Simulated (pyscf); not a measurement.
Thermochemistry of product channels of `[O]=[Hf]=[O]` + `[OH][SiH3]` on the singlet surface, in eV, from ωB97M-D3(BJ)/def2-TZVP energies (ideal gas, 1 atm, RRHO with modes under 100 cm⁻¹ raised to 100, one conformer, R ln 2 for rigid chiral ones). Single points on ωB97X-D3(BJ)/def2-SVP structures (PySCF, gas phase).

| products | ΔE | ΔH(298 K) | ΔG(298 K) | ΔG(600 K) |
|---|---|---|---|---|
| `[O]=[HfH][OH]` + `[OH][SiH]` [singlet] | ? | -0.51 | -0.56 | -0.62 |
| `[O]=[Hf]([OH])[O][SiH3]` | ? | -4.09 | -3.63 | -3.19 |

Fill in the missing entries.


- `[O]=[HfH][OH]` + `[OH][SiH]` [singlet], ΔE: -0.48
- `[O]=[Hf]([OH])[O][SiH3]`, ΔE: -4.14

These are energies of the channels, which say nothing of barriers. Elements past Kr carry the def2 core potentials, without spin-orbit coupling.
